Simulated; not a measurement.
The numbers below are computed, except where a source is named.
Neutral copernicium, 112 electrons, occupied as [Hg] 5f14 6p5.5 6d10 7s2 7d0.5 (fractional occupations, a model configuration). Level of theory: Dirac Kohn-Sham, PBE, spin-unpolarised, spherical densities, point nucleus; open shells are shared between the two j in proportion to 2j + 1 (a radial shooting solver on a logarithmic mesh with Libxc functionals).

Spin-orbit splittings of the eigenvalues, e(l+1/2) - e(l-1/2), with zeta = 2 splitting/(2l+1) and mean radii in bohr:

2p: occ. 6; splitting (eV) 10910; zeta (eV) 7272; <r> j=l-1/2 0.03114; <r> j=l+1/2 0.04462
3p: occ. 6; splitting (eV) 2638; zeta (eV) 1759; <r> j=l-1/2 0.09848; <r> j=l+1/2 0.1225
3d: occ. 10; splitting (eV) 447.3; zeta (eV) 178.9; <r> j=l-1/2 0.1044; <r> j=l+1/2 0.1109
4p: occ. 6; splitting (eV) 751.2; zeta (eV) 500.8; <r> j=l-1/2 0.2243; <r> j=l+1/2 0.2682
4d: occ. 10; splitting (eV) 120.3; zeta (eV) 48.14; <r> j=l-1/2 0.2595; <r> j=l+1/2 0.2711
4f: occ. 14; splitting (eV) 35.38; zeta (eV) 10.11; <r> j=l-1/2 0.2504; <r> j=l+1/2 0.2558
5p: occ. 6; splitting (eV) 214.6; zeta (eV) 143.1; <r> j=l-1/2 0.4606; <r> j=l+1/2 0.5468
5d: occ. 10; splitting (eV) 30.13; zeta (eV) 12.05; <r> j=l-1/2 0.5784; <r> j=l+1/2 0.6040
5f: occ. 14; splitting (eV) 6.321; zeta (eV) 1.806; <r> j=l-1/2 0.7024; <r> j=l+1/2 0.7192
6p: occ. 5.5; splitting (eV) 44.50; zeta (eV) 29.67; <r> j=l-1/2 0.9907; <r> j=l+1/2 1.227
6d: occ. 10; splitting (eV) 3.353; zeta (eV) 1.341; <r> j=l-1/2 1.625; <r> j=l+1/2 1.762
7p: occ. 0; splitting (eV) 2.992; zeta (eV) 1.995; <r> j=l-1/2 3.018; <r> j=l+1/2 4.359
7d: occ. 0.5; splitting (eV) 0.003888; zeta (eV) 0.001555; <r> j=l-1/2 15.36; <r> j=l+1/2 15.50

Time and hardware: the calculation behind this needed 0.4 s of wall time on one thread (processor not recorded).
